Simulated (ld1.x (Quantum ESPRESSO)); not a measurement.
# What one change does to a pseudopotential (radium, TM)

radium, norm-conserving Troullier–Martins (Kleinman–Bylander form), made with ld1.x (Quantum ESPRESSO) 7.5 (PBE, scalar-relativistic). Core [Rn], reference 6d0 7s2 7p0. Waves: 7s (bound): rc 3.60 bohr; 7p (bound, empty): rc 3.70 bohr; 6d (bound, empty): rc 3.00 bohr. Local part: all-electron potential smoothed inside 2.90 bohr (lloc = -2). Core correction: Bessel-smoothed model core inside 3.00 bohr.

Change: all radii but the core radius scaled by about 1.33 (s 4.78, p 4.90, d 3.98 bohr); local potential all-electron potential smoothed inside 3.84 bohr (lloc = -2).

Cutoffs: the cutoffs (Ry, on a coarse ladder) from which the occupation-weighted sum of valence levels, in a spherical-Bessel basis at the reference potential, stays within 10 and 1 mRy of its value at 400 Ry; they do not see the model core or the augmentation charge, which bear on the density cutoff. Errors are all-electron minus pseudo energies relative to the spin-unpolarised reference configuration.

How do hardness, ghosts and transferability respond?

Both files are very soft, the changed one slightly softer (loose and tight cutoff 6 and 8 Ry → 6 and 6 Ry on this coarse ladder); the bound ghost in s disappears; the number of tests that count goes from 6 to 7; of the 6 tests that both files solve, the error grows in 2 and shrinks in 3 by more than 15 % and 0.3 meV (median size 25.7 → 23.0 meV).

| quantity | base | changed |
| --- | --- | --- |
| cutoff, loose | 6 Ry | 6 Ry |
| cutoff, tight | 8 Ry | 6 Ry |
| bound ghosts | s | none |
| tests counted (converged, no solver errors) | 6 of 7 | 7 of 7 |
| error for 6d0 7s1.5 7p0, meV [ΔE 2.17 eV] | -8.6 | -1.2 |
| error for 6d0 7s1 7p1, meV [ΔE 2.34 eV] | -2.4 | -17 |
| error for 6d1 7s0 7p0, meV [ΔE 7.08 eV] | -30 | -29 |
| error for 6d0 7s0 7p2, meV [ΔE 4.81 eV] | +29 | -80 |
| error for 6d1 7s1 7p0, meV [ΔE 1.98 eV] | -23 | -14 |
| error for 6d0 7s0 7p1, meV [ΔE 8.50 eV] | +175 | -60 |

Base: Tests not counted: 6d0 7s1 7p0 (solver errors, printed error -1.9 eV). A true bound ghost makes a file unfit for plane-wave use even where its test errors are small: the radial tests pick states by their node count and pass the ghost by. Where a test does run into it, the solver fails or the error is huge.

Two timed runs behind this needed 2.5 s of wall time each, on one thread (processor not recorded).
